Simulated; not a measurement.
`CB(S)O[SiH3]` + `C=C1CC1F` → `C=C1CC1(F)[SiH3]` + `CB(O)S`  (formal exchange of groups at the Si–O bond)

Program: an electronic-structure code. Geometries: PBE0-D4/def2-TZVP. ΔE: electronic, gas phase. CBS: MP2 limit from def2 TZ/QZ plus the TZ coupled-cluster correction, frozen cores. Functionals use def2-TZVPP. B3LYP here is the variant with VWN-RPA as its local correlation; programs differ in this. Each species was taken in one conformer, which may not be the lowest.

`CB(S)O[SiH3]`:

Z-matrix (Å, degrees):
```
C
B 1 1.566
H 1 1.091 2 114.2
H 1 1.095 2 109.7 3 121.9
H 1 1.095 2 109.6 3 -121.8
S 2 1.821 1 117.7 3 0.3
O 2 1.358 1 119.2 3 -179.7
H 6 1.344 2 98.6 1 -179.3
Si 7 1.642 2 142.0 1 -176.4
H 9 1.488 7 111.4 2 -17.8
H 9 1.483 7 108.8 2 102.6
H 9 1.481 7 107.8 2 -137.8
```

`C=C1CC1F`:

Cartesian coordinates in Å:
```
C 0.428 1.475 -0.706
C 0.050 0.353 -0.135
C -0.840 -0.814 -0.118
C 0.295 -0.667 0.869
F 1.377 -1.489 0.737
H 1.299 2.016 -0.354
H -0.113 1.888 -1.551
H -0.702 -1.546 -0.910
H -1.857 -0.732 0.255
H 0.063 -0.483 1.914
```

`C=C1CC1(F)[SiH3]`:

Cartesian coordinates in Å:
```
C -0.480 2.041 0.591
C -0.559 0.743 0.396
C -1.359 -0.439 0.095
C 0.125 -0.543 0.440
F 0.416 -1.052 1.691
Si 1.379 -1.033 -0.869
H 0.448 2.503 0.910
H -1.341 2.686 0.451
H -1.673 -0.663 -0.920
H -2.043 -0.776 0.869
H 1.494 -2.512 -0.930
H 0.886 -0.509 -2.168
H 2.706 -0.445 -0.556
```

`CB(O)S`:

Cartesian coordinates in Å:
```
C 0.670 -0.579 0.671
B -0.107 0.169 -0.462
O 0.384 0.145 -1.729
S -1.658 1.089 -0.155
H 1.001 0.122 1.444
H 0.032 -1.314 1.171
H 1.548 -1.095 0.279
H -0.136 0.626 -2.378
H -1.733 0.837 1.160
```

Question: Is it downhill or uphill in electronic energy at CCSD(T)/CBS, and by how much? (Estimate.)

Answer: The calculation gave: Uphill: ΔE = +89.1 kJ/mol.

Question: What do these levels give: ωB97M-V, PBE, PBE0, B3LYP, SCS-MP2/def2-TZVPP, HF/def2-QZVPP? (Best estimate.)

Answer: The calculation gave: ωB97M-V 87.2, PBE 76.2, PBE0 83.1, B3LYP 93.1, SCS-MP2/def2-TZVPP 93.8, HF/def2-QZVPP 114.2 kJ/mol.

Largest T1 diagnostic among the species: 0.012.

From PBE to PBE0 (25 % exact exchange), in def2-TZVPP and without D4, ΔE moves by +6.8 kJ/mol. In def2-TZVPP, CCSD(T) changes the Hartree–Fock value by −23.1 kJ/mol (the triples alone add −3.6 kJ/mol) and MP2 changes it by −22.9 kJ/mol.

Wall-clock times of runs on species here (9 to 13 atoms): PBE0-D4/def2-TZVPP single point (4 runs), 1.9 to 3.9 s each; B97M-V/def2-TZVPP single point (3 runs), 5.5 to 11 s each; wB97M-V/def2-TZVPP single point (4 runs), 6.5 to 15 s each; PBE0-D4/def2-TZVP relaxation (4 runs), 18 to 51 s each; CCSD(T)/def2-TZVPP single point (4 runs), 28 s to 14 min each; PBE0-D4/def2-TZVP vibrational analysis (3 runs), 87 s to 4.7 min each. They ran on 2 to 4 threads of various Arm Neoverse and Intel Xeon processors (where recorded). Some hosts were shared with other jobs. The program was a development build.
